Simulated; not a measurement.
A set of 12 reactions (isomerisation), with CCSD(T)/CBS values in kJ/mol:

```
                                           reaction      ΔE
              `C=N[CH](F)[GeH3]` → `C[N](C)[Ge][F]`  -272.9
                          `C/C=C(\O)Br` → `O=CCCBr`   -27.2
`F[CH2][GeH]1[O][SiH2]1` → `O=[C]([SiH3])[GeH2][F]`    16.0
                     `CC1CCC(=O)O1` → `C=CCOC(C)=O`    82.4
            `B1[SiH2]C[SiH2]1` → `BC1[SiH2][SiH2]1`   -18.0
                        `CC(=O)OBCl` → `C=COB(O)Cl`   -83.6
                       `C=C=C(C)OC` → `C=C1OC1(C)C`   -57.5
              `CN1[SiH2]C1F` → `C[C@@H]1N[Si@@H]1F`  -242.7
         `C#C[CH](F)[SnH3]` → `C[C]1=[C](F)[SnH2]1`    -5.8
                           `C=C1SC1C` → `CC(C)=C=S`   -19.8
        `F[B]1[CH2][GeH2]1` → `[F][GeH]1[BH][CH2]1`    47.0
                          `C=C(F)BO` → `B/C=C(/O)F`   166.9
```

Program: an electronic-structure code. Geometries: PBE0-D4/def2-TZVP. ΔE: electronic, gas phase. CBS: MP2 limit from def2 TZ/QZ plus the TZ coupled-cluster correction, frozen cores. Double bonds are as drawn, so ΔE can hold a change between cis and trans. DFT in def2-TZVPP. Elements past krypton have def2 core potentials. For Br, Ge, Sn outer-core shells are correlated without core-valence functions, which leaves a few kJ/mol of doubt a bond. Scalar relativity is left out up to krypton. Each species was taken in one conformer, which may not be the lowest.

Problem. Give the mean, mean absolute and largest difference (level minus CCSD(T)/CBS, kJ/mol) for: PBE-D4, r2SCAN-D4, PBE0-D4, B2PLYP, PBE, r2SCAN, PBE0, MP2/def2-TZVPP, CCSD/def2-TZVPP, CCSD(T)/def2-TZVPP, MP2/def2-QZVPP, SCS-MP2/def2-QZVPP, HF/CBS(def2), CCSD/CBS(def2). (Estimate.)

Solution. The program gave:
```
             level  mean  mean absolute  largest
            PBE-D4   0.4           10.1     29.1
         r2SCAN-D4  -0.1            7.7    -18.6
           PBE0-D4   2.2            9.8     19.6
            B2PLYP  -1.6            6.3    -10.9
               PBE   0.4            9.7     29.4
            r2SCAN  -0.1            7.8    -18.6
              PBE0   2.2            9.7     19.8
    MP2/def2-TZVPP  -1.4            4.5    -13.0
   CCSD/def2-TZVPP   2.0            5.8     15.6
CCSD(T)/def2-TZVPP   1.0            4.3     15.8
    MP2/def2-QZVPP  -2.2            6.1    -13.2
SCS-MP2/def2-QZVPP  -1.5            3.9      7.2
      HF/CBS(def2)   0.9           18.0    -41.5
    CCSD/CBS(def2)   1.0            2.4      8.2
```

The largest T1 diagnostic in the set is 0.015, for `CC(C)=C=S` (customary mark 0.02).

CCSD(T)/CBS is a level of theory with its own doubt, and the functionals carry their triple-zeta basis error, so these figures describe this set and don't rank the functionals.

Wall-clock times of runs on species here (8 to 15 atoms): PBE-D4/def2-TZVPP single point (24 runs), 0.9 to 13 s each on 2 to 8 threads, plus one NVIDIA H100 GPU for one of the runs; r2SCAN-D4/def2-TZVPP single point (24 runs), 1.4 to 20 s each on 2 to 8 threads, plus one NVIDIA H100 GPU for one of the runs; PBE0-D4/def2-TZVP relaxation (24 runs), 6.5 s to 4.2 min each on 2 to 8 threads, plus one NVIDIA H100 GPU for one of the runs; CCSD(T)/def2-TZVPP single point (24 runs), 9 s to 21 min each on 2 to 8 threads, plus one NVIDIA H100 GPU for one of the runs. They ran on various AMD EPYC, Arm Neoverse and Intel Xeon processors (where recorded). Some hosts and some GPUs were shared with other jobs. The program was a development build.
